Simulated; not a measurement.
Gas-phase reaction R1 → P1, each structure at its B3LYP-D3(BJ)/def2-TZVP stationary point, reached from a drawn start; harmonic modes at that level show minima.
R1, C4F6 (SMILES FC(F)=C(F)C(F)=C(F)F) (charge 0, multiplicity 1, Z-matrix in Å and degrees):
```
C
C 1 1.3344
F 2 1.3133 1 125.38
F 2 1.3155 3 112.02 1 -180.00
F 1 1.3448 2 117.27 3 -180.00
C 1 1.4483 2 126.97 3 0.00
C 6 1.3344 1 126.97 2 -180.00
F 7 1.3133 6 125.38 1 0.00
F 7 1.3155 8 112.02 6 180.00
F 6 1.3448 7 117.27 8 180.00
```
P1, C4F6 (SMILES FC1=C(F)C(F)(F)C1(F)F) (charge 0, multiplicity 1):
```
atom    x (Å)    y (Å)    z (Å)
----  -------  -------  -------
F      0.9057   2.2189  -0.5140
C      0.5160   0.9986  -0.2440
C      1.1320  -0.1778  -0.0999
F      2.3741  -0.5853  -0.1706
C     -0.1298  -0.9402   0.1880
F     -0.4836  -1.8819  -0.7111
F     -0.2345  -1.4911   1.4153
C     -0.8571   0.4486   0.0180
F     -1.4868   0.9005   1.1224
F     -1.7360   0.5096  -1.0040
```

P less R. No zero-point or thermal terms. One arrangement of each flexible species, with no search for the lowest.

Cores are frozen in the correlated methods.

Run with an electronic-structure code (Gaussian basis) for Hartree–Fock, density functionals and correlated methods. No computed number here is a measurement.

Total energies in hartree:

```json
[
 {"structure": "R1", "PBE/def2-TZVPP": "-750.984951", "PBE0/def2-TZVPP": "-750.972733", "CCSD(T)/cc-pVDZ": "-749.709810"},
 {"structure": "P1", "PBE/def2-TZVPP": "-751.001285", "PBE0/def2-TZVPP": "-750.994760", "CCSD(T)/cc-pVDZ": "-749.726899"}
]
```

Problem. Work out the reaction energy at each level in kcal/mol (1 hartree = 627.50947 kcal/mol), and say how far PBE/def2-TZVPP lies from CCSD(T)/cc-pVDZ.

Solution. 
- PBE/def2-TZVPP: (-751.001285) − (-750.984951) = -0.016334 hartree = -10.25 kcal/mol
- PBE0/def2-TZVPP: (-750.994760) − (-750.972733) = -0.022027 hartree = -13.82 kcal/mol
- CCSD(T)/cc-pVDZ: (-749.726899) − (-749.709810) = -0.017089 hartree = -10.72 kcal/mol
PBE/def2-TZVPP less CCSD(T)/cc-pVDZ: 0.47 kcal/mol. CCSD(T)/cc-pVDZ is the level counted from, the highest shown, and no exact or measured value.

The program is a quantum-chemistry and plane-wave code.
